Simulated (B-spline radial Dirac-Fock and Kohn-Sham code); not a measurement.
## Binding energies of Sg²⁺ at several levels of theory

System: Sg²⁺, configuration [Rn] 5f14 6d3 7s1 (predicted ground configuration).

The density-functional columns are spherical, spin-unpolarised Dirac-Kohn-Sham results without Breit or QED terms: −ε is minus the orbital energy of the initial state and ΔSCF the difference of two total energies. The reference in the last column comes from Dirac-Fock ΔSCF + Breit + QED. All numbers are from a radial atomic solver, in eV; a selection of levels is shown. For the 1s level of heavy atoms much of the gap between ΔSCF and the reference is the Breit and QED part, -1228.7 eV here; for other levels the error of the functional can be larger.

| level | PBE −ε | PBE ΔSCF | LDA −ε | LDA ΔSCF | Dirac-Fock |
| --- | --- | --- | --- | --- | --- |
| K | 165134.3 | 166132.7 | 165017.8 | 166011.5 | 164761.8 |
| L1 | 32689.5 | 32884.1 | 32668.3 | 32863.3 | 32844.4 |
| L2 | 31758.6 | 32022.5 | 31747.0 | 32010.9 | 31812.1 |
| L3 | 23787.9 | 23968.3 | 23784.8 | 23965.4 | 23943.0 |
| M1 | 8626.3 | 8683.9 | 8620.6 | 8678.4 | 8753.9 |
| M2 | 8180.9 | 8244.7 | 8178.1 | 8242.1 | 8277.5 |
| M3 | 6278.2 | 6328.6 | 6277.6 | 6328.2 | 6385.5 |
| M4 | 5580.0 | 5642.0 | 5580.2 | 5642.2 | 5661.4 |
| M5 | 5233.1 | 5291.1 | 5233.4 | 5291.5 | 5319.7 |
| N1 | 2391.7 | 2416.1 | 2389.3 | 2413.8 | 2470.9 |
| N2 | 2178.6 | 2203.4 | 2177.5 | 2202.4 | 2245.3 |
| N3 | 1648.8 | 1670.0 | 1648.1 | 1669.3 | 1714.5 |
| N4 | 1315.1 | 1336.9 | 1315.0 | 1336.9 | 1365.0 |
| N5 | 1224.8 | 1245.7 | 1224.8 | 1245.8 | 1274.4 |
| N6 | 785.4 | 808.2 | 785.9 | 808.7 | 813.4 |
| N7 | 759.5 | 781.8 | 760.0 | 782.4 | 788.1 |
| O1 | 592.9 | 605.3 | 593.2 | 605.6 | 627.7 |
| O2 | 501.1 | 513.3 | 501.7 | 513.9 | 529.8 |
| O3 | 356.8 | 367.7 | 356.5 | 367.5 | 387.7 |
| O4 | 222.8 | 233.2 | 222.8 | 233.3 | 243.7 |
| O5 | 201.8 | 212.0 | 201.7 | 212.0 | 222.7 |
| O6 | 49.41 | 58.32 | 49.61 | 58.53 | 56.24 |
| O7 | 45.70 | 54.48 | 45.89 | 54.68 | 52.63 |
| P2 | 78.12 | 85.49 | 78.58 | 85.98 | 86.09 |
| P3 | 52.87 | 59.40 | 53.20 | 59.75 | 59.65 |
| P4,5 | 20.14 | 25.22 | 20.50 | 25.60 | 23.97 |
| Q1 | 21.73 | 25.71 | 22.08 | 26.09 | 24.07 |

**Question.** Order the estimates of the K (1s) level by their distance from the Dirac-Fock value, nearest first.
A. LDA −ε
B. PBE −ε
C. LDA ΔSCF
D. PBE ΔSCF

**Answer.** A (256.0 eV), B (372.5 eV), C (1249.6 eV), D (1370.9 eV).

An eigenvalue near the reference for a deep level is a cancellation of errors: it lacks relaxation, carries self-interaction and omits Breit and QED terms.

Values without a named source are computed, but for edge energies of neutral atoms, which are taken from tables.

One of the runs behind this took 20 s on one thread of Intel Xeon Platinum 8559C (Emerald Rapids). The host was shared with other jobs, which can slow a run.
